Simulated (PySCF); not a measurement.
Bonds: Sn1-O2, Sn1-O11, Sn1-F20, Sn1-F21, Sn1-F22, Sn1-F23, O2-C3, O2-C4, O11-C12, O11-C13. C3 carries H5, H6, H7; C4 carries H8, H9, H10; C12 carries H14, H15, H16; C13 carries H17, H18, H19.

No solvent, fast rotation and ring inversion assumed for equivalent nuclei, scalar relativity only through the core potential, single conformer. Structure optimised with PBE0-D3(BJ)/def2-SVP; shielding tensors at PBE0/pcSseg-1 (def2-TZVP on Sn) (GIAO); PySCF.

Scale: ¹³C, ¹H vs TMS; H2O for ¹⁷O; CFCl3 for ¹⁹F (reference shieldings calculated alike).

```tsv
atoms	nucleus	count	δ (ppm)
O2/O11	¹⁷O	2	28.8
F20/F21/F22/F23	¹⁹F	4	-149.1
C3/C4/C12/C13	¹³C	4	?
H5/H6/H7/H8/H9/H10/H14/H15/H16/H17/H18/H19	¹H	12	?
```

Q: Complete the table.

A: 
- C3/C4/C12/C13: 63.0 ppm, carbon bonded to O, 3 H
- H5/H6/H7/H8/H9/H10/H14/H15/H16/H17/H18/H19: 3.71 ppm, hydrogen on a carbon bonded to O

Sn is described by an effective core potential, so it has no shielding of its own here; spin–orbit effects on the atoms bonded to it, which can be large, are absent, and the values of these neighbours are rough. Shifts are as computed, not scaled to solution data. Of 1313 compounds with measured shifts, 239 miss one by over three times the rms of a fit or turn the order of signals round; such compounds aren't used in these exercises. Unscaled 19F shifts against computed CFCl3 carry errors that often reach 10 to 50 ppm. Experimental scales use liquid or dissolved standards, which lie at an offset from isolated H2O (liquid H2O: subtract about 36 ppm).

Run time: the PBE0/pcSseg-1 Sn:def2-TZVP NMR shielding run behind this (23 atoms in its input) needed 53 s (wall time) on 2 threads of Intel Xeon 6975P-C, with a peak memory of 2.2 GiB. The host was shared, so the time is rough.
